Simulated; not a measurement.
Effect of the nuclear size on neutral livermorium, [Rn] 5f14 6d10 7s2 7p4. All-electron calculation, Dirac Kohn-Sham, LDA (Slater exchange, Perdew-Wang correlation), spin-unpolarised, spherical densities, finite nucleus; open shells fill j = l - 1/2 first; Fermi nuclear charge, rms radius 6.12 fm. Program: a radial shooting solver on a logarithmic mesh with Libxc functionals. The rms radius is varied about that value; shifts are against it.

rms radius (fm)  total energy shift (eV)  density at nucleus (e/bohr^3)  1s1/2 shift (meV)  2s1/2 shift (meV)  6s1/2 shift (meV)  6p1/2 shift (meV)  7s1/2 shift (meV)  7p1/2 shift (meV)  7p3/2 shift (meV)
5.1491                             -1220                          6e+07            -424000             -95300               -527              -88.2              -78.3              -6.13               4.10
5.6757                              -561                      5.432e+07            -195000             -43700               -241              -40.6              -35.9              -2.82               1.88
6.1226                                 0                      5.027e+07              0.000              0.000              0.000              0.000              0.000              0.000              0.000
6.7287                               759                      4.565e+07             264000              59100                326               55.3               48.4               3.85              -2.56
7.2675                              1430                      4.218e+07             498000             111000                615                105               91.2               7.29              -4.84

Slopes of the eigenvalues against <r^2> in GHz/fm^2, as finite differences over the two radii next to the reference (eigenvalue slopes, not the field-shift constants of lines): 1s1/2 8490000, 2s1/2 1900000, 6s1/2 10500, 6p1/2 1770, 7s1/2 1560, 7p1/2 124, 7p3/2 -82.2.

Cost: 5 timed runs behind this needed 0.24 to 0.25 s of wall time each (median 0.25 s), on one thread (processor not recorded).
